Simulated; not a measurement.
Frontier orbitals of C2Cl2F6Ge, SMILES `F[C](F)(F)[Ge]([Cl])([Cl])[C](F)(F)F`.

The species carries charge 0 and has multiplicity 1. Correlated methods include outer-core shells of Ge, which these sets cover unevenly. Scalar relativity is left out up to krypton. The structure was optimised at the PBE0-D4/def2-TZVP level. Basis def2-TZVPP, the Gaussian-basis code of the program.

```tsv
functional	HOMO (eV)	LUMO (eV)	gap (eV)
PBE	-7.89	-2.28	5.61
revPBE	-7.81	-2.15	5.66
PBE0	-9.40	-1.34	8.06
B3LYP	-9.19	-1.68	7.51
r2SCAN0	-9.65	-1.22	8.43
ωB97M-V	-11.61	0.73	12.34
HF	-13.03	2.61	15.64
```

From PBE to PBE0 the HOMO moves by −1.51 eV and the LUMO by +0.94 eV, and with ωB97M-V by −3.72 and +3.01 eV, so the gap grows from 5.61 to 12.34 eV with exact exchange. A positive LUMO is unbound and depends on the basis.

B3LYP here is the variant with VWN-RPA as its local correlation; programs differ in this.

Wall-clock times of runs on this molecule (11 atoms): PBE0-D4/def2-TZVPP single point, 2.2 s; PBE0-D4/def2-TZVP vibrational analysis, 80 s. They ran on one NVIDIA H100 GPU, with 4 threads of AMD EPYC 7R13. The hosts and some GPUs were shared with other jobs. The program was a development build.
